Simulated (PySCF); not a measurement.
Molecule: `S=[C](C)[GeH2][SH]`, C2H6GeS2.

Mapped SMILES: `[CH3:1][C:2](=[S:3])[GeH2:4][SH:5]`. Hydrogens are named by the atom that carries them.

Geometry PBE0-D3(BJ)/def2-SVP throughout; GIAO in PySCF 2.14.0 with density-fitted response routines, gas phase, one conformer, non-relativistic; equivalent atoms averaged; functional PBE0.

For orientation, def2-TZVP gives these shifts δ (against TMS, CS2, GeMe4 at the same level): C2 320.8, C1 47.9, S3 1370.2, S5 -205.2, Ge4 -113.3, H(C1) 3.70, H(Ge4) 5.42, H(S5) 0.37 ppm.

A run gave: C2 306.2, C1 44.0, S3 1301.4, S5 -187.3, Ge4 -107.9, H(C1) 3.46, H(Ge4) 5.13, H(S5) 0.15 ppm (shifts δ (against TMS, CS2, GeMe4 at the same level)).

Task: Which basis set was used in that run?
A. 6-31G
B. def2-SVP
C. pcSseg-1
D. cc-pVDZ

Result: B. S3 tells them apart best: def2-SVP gives 1301.4, cc-pVDZ gives 1234.9, 6-31G gives 1282.6, pcSseg-1 gives 1364.3 ppm.

Time and hardware: 5 timed runs behind this (inputs of 11 atoms) took 8.8 to 29 s of wall time each (median 14 s), on one thread (processor not recorded). Among them: PBE0/6-31G NMR shielding, 8.8 s; PBE0/def2-TZVP NMR shielding, 29 s. Each time covers all that its run computed.
